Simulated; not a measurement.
Geometry (Å), basis def2-TZVPD:
```xyz
1

As     0.00000     0.00000     0.00000
```

Output of a run of the program:

```
Functional definition: wB97X
integrals: 0.01 GiB planned
335 factors; integrals over basis functions are off by at most 8.6e-5 eV
integrals: 0.05 GiB planned
77 factors; integrals over basis functions are off by at most 5.1e-5 eV
mean field: 0.20 GiB planned
mean field evaluation 1: about -60840.2245 eV, gradient 1.5e1 eV
mean field evaluation 2: about -60840.2250 eV, gradient 1.5e1 eV
mean field evaluation 4: about -60840.7429 eV, gradient 7.4e-1 eV
mean field evaluation 8: about -60840.7505 eV, gradient 6.9e-3 eV
mean field evaluation 16: about -60751.9468 eV, gradient 7.5e1 eV
mean field evaluation 32: about -60837.5698 eV, gradient 2.8e-4 eV
mean field evaluation 64: about -60840.7505 eV, gradient 2.2e-5 eV
mean field -60840.75052780 eV, -2235.8563425547 hartree, gradient 2.2e-5 eV, S^2 2.003169; 3 other end points of the search recorded, 0 dependent functions left out
reference -60840.75051190 eV, -2235.8563419704 hartree; 18, 16 occupied and 36, 38 virtual orbitals, 335 factors
Total energy: -60840.75051190 eV, -2235.8563419704 hartree
```

### Question
Write an input that produces this run.

### Answer
This is not unique; one that fits is 
Input:
```yaml
crystal:
  periodic: [false, false, false]
  atoms:
    - {symbol: As, position_ang: [0.00000000, 0.00000000, 0.00000000]}
basis:
  gaussian:
    orbitals: def2-TZVPD
hamiltonian:
  xc: {name: wB97X}
total_charge: -1
magnetization: {spin_polarized: true, initial_magnetization: 2}
scf: {lower_state_search: full}
```
